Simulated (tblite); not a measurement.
C₁₇H₉F₃.
Bonds: C1–C2 (triple), C2–C3, C3–C4 (aromatic), C4–C5 (aromatic), C5–C6 (aromatic), C6–C7 (aromatic), C7–C8 (aromatic), C8–C9 (aromatic), C9–C10 (aromatic), C10–C11, C11–F12, C11–F13, C11–F14, C10–C15 (aromatic), C15–C16 (aromatic), C16–C17 (aromatic), C17–C18 (aromatic), C18–C19 (aromatic), C19–C20 (aromatic), C3–C20 (aromatic), C4–C9 (aromatic), C15–C20 (aromatic). Hydrogens: H21 on C1; H22 on C5; H23 on C6; H24 on C7; H25 on C8; H26 on C16; H27 on C17; H28 on C18; H29 on C19.

The geometry is computed with GFN2-xTB (gas phase).

Give the optimised bond lengths and angles.

```json
{"bond": "C1≡C2", "length (pm)": "120.2", "order": "triple"}
{"bond": "C2–C3", "length (pm)": "141.2", "order": "single"}
{"bond": "C3–C4, C3–C20", "length (pm)": "140.6", "order": "aromatic"}
{"bond": "C4–C5, C19–C20", "length (pm)": "141.6", "order": "aromatic"}
{"bond": "C5–C6, C18–C19", "length (pm)": "136.1", "order": "aromatic"}
{"bond": "C6–C7, C17–C18", "length (pm)": "140.7", "order": "aromatic"}
{"bond": "C7–C8, C16–C17", "length (pm)": "136.3", "order": "aromatic"}
{"bond": "C8–C9, C15–C16", "length (pm)": "142.0", "order": "aromatic"}
{"bond": "C9–C10, C10–C15", "length (pm)": "140.8", "order": "aromatic"}
{"bond": "C10–C11", "length (pm)": "150.5", "order": "single"}
{"bond": "C11–F12, C11–F13, C11–F14", "length (pm)": "134.8", "order": "single"}
{"bond": "C4–C9, C15–C20", "length (pm)": "143.0", "order": "aromatic"}
{"bond": "C1–H21", "length (pm)": "104.9", "order": "single"}
{"bond": "C5–H22, C19–H29", "length (pm)": "108.0", "order": "single"}
{"bond": "C6–H23, C18–H28", "length (pm)": "107.9", "order": "single"}
{"bond": "C7–H24, C17–H27", "length (pm)": "107.9", "order": "single"}
{"bond": "C8–H25, C16–H26", "length (pm)": "107.7", "order": "single"}
```

Bonds in one row agree within 1 pm and their mean is given. Orders are formal, as drawn. A selection of angles:
```json
{"angle": "C1–C2–C3", "degrees": "179.9"}
{"angle": "C2–C3–C4", "degrees": "119.6"}
{"angle": "C4–C3–C20", "degrees": "120.7"}
{"angle": "C3–C4–C5", "degrees": "121.0"}
{"angle": "C3–C4–C9", "degrees": "119.6"}
{"angle": "C5–C4–C9", "degrees": "119.4"}
{"angle": "C4–C5–C6", "degrees": "121.1"}
{"angle": "C5–C6–C7", "degrees": "119.8"}
{"angle": "C6–C7–C8", "degrees": "120.9"}
{"angle": "C7–C8–C9", "degrees": "121.3"}
{"angle": "C8–C9–C10", "degrees": "123.7"}
{"angle": "C4–C9–C8", "degrees": "117.5"}
{"angle": "C4–C9–C10", "degrees": "118.8"}
{"angle": "C9–C10–C11", "degrees": "119.4"}
{"angle": "C9–C10–C15", "degrees": "121.1"}
{"angle": "C10–C11–F12", "degrees": "113.6"}
{"angle": "F12–C11–F13", "degrees": "103.6"}
{"angle": "F12–C11–F14", "degrees": "105.9"}
```

Torsions: C9–C10–C11–F12 -149° (anticlinal).

The 6-membered ring C4–C5–C6–C7–C8–C9 has internal angles of 117.5° to 121.3° (sum 720°, against 720° for a flat polygon); it is almost planar, 0.02 Å rms from its mean plane, widest ring torsion 4°. Of the pairs four or more bonds apart, F12···H26 is among the closest relative to their van der Waals radii: 2.19 Å, 82 % of the sum of Bondi's values. The 6-membered ring C3–C4–C9–C10–C15–C20 has internal angles of 118.8° to 121.1°; it is slightly puckered (a soft mode that the optimisation may not have finished), 0.05 Å rms from its mean plane, widest ring torsion 12°. The 19 C–C bonds span 1.202 Å (C1≡C2, drawn triple) to 1.505 Å (C10–C11, drawn single), a spread of 0.303 Å. The 6-membered ring C15–C16–C17–C18–C19–C20 has internal angles of 117.5° to 121.2°; it is almost planar, 0.02 Å rms from its mean plane, widest ring torsion 4°.

Point group: Cs (tolerance 0.08 Å). Its lowest GFN2-xTB frequency is 15i cm⁻¹, too small to tell a flat minimum from a shallow saddle.

Wall times with 29 atoms in the input: GFN2-xTB geometry optimisation, 23 s; GFN2-xTB harmonic vibrations run, 49 s. They ran on 2 threads of Intel Xeon at 2.5 GHz. Each time covers all that its run computed. The hosts were shared with other jobs, which can slow a run.
